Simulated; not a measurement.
Consider the ligand exchange at the Si–C bond: `F[SiH2]C=S` + `[BH2][GeH2][OH]` → `[BH2][GeH2][O][SiH2]F` + `C=S`.

Program: an electronic-structure code. Geometries: PBE0-D4/def2-TZVP. ΔE: electronic, gas phase. CCSD(T)/CBS adds triple-zeta CCSD(T) − MP2 to the extrapolated MP2 energy (def2 sets, frozen cores). This one scheme is used for every species. Functionals use def2-TZVPP. B3LYP here is the variant with VWN-RPA as its local correlation; programs differ in this. For Ge outer-core shells are correlated without core-valence functions, which leaves a few kJ/mol of doubt a bond. Scalar relativity is left out up to krypton. One conformer a species, not always the lowest.

Question: Is it downhill or uphill in electronic energy at CCSD(T)/CBS, and by how much? (An estimate is asked.)

Answer: Computed: Downhill: ΔE = -125.9 kJ/mol.

Question: What do these levels give: PBE-D4, r2SCAN-D4, PBE0-D4, ωB97X-V, B2PLYP, r2SCAN, PBE0, B3LYP, HF/def2-TZVPP, HF/def2-QZVPP, MP2/def2-QZVPP, MP2/CBS(def2)? (Estimate.)

Answer: The calculation gave: PBE-D4 -107.6, r2SCAN-D4 -122.1, PBE0-D4 -116.5, ωB97X-V -125.5, B2PLYP -127.7, r2SCAN -121.8, PBE0 -116.2, B3LYP -125.5, HF/def2-TZVPP -149.9, HF/def2-QZVPP -151.9, MP2/def2-QZVPP -126.6, MP2/CBS(def2) -125.2 kJ/mol.

Largest T1 diagnostic among the species: 0.016.

From PBE to PBE0 (25 % exact exchange), in def2-TZVPP and without D4, ΔE moves by −8.8 kJ/mol. In def2-TZVPP, CCSD(T) changes the Hartree–Fock value by +22.3 kJ/mol (the triples alone add +3.8 kJ/mol) and MP2 changes it by +23.0 kJ/mol.

Wall-clock times of runs on species here (4 to 11 atoms): PBE-D4/def2-TZVPP single point (4 runs), 0.7 to 4.5 s each on 2 to 4 threads; wB97X-V/def2-TZVPP single point (4 runs), 1.9 to 14 s each on 2 to 4 threads; MP2/def2-QZVPP single point (3 runs), 17 to 37 s each on 2 to 4 threads; PBE0-D4/def2-TZVP vibrational analysis (3 runs), 12 to 89 s each on 2 threads. The processor was Arm Neoverse V1. The hosts were shared with other jobs. The program was a development build.
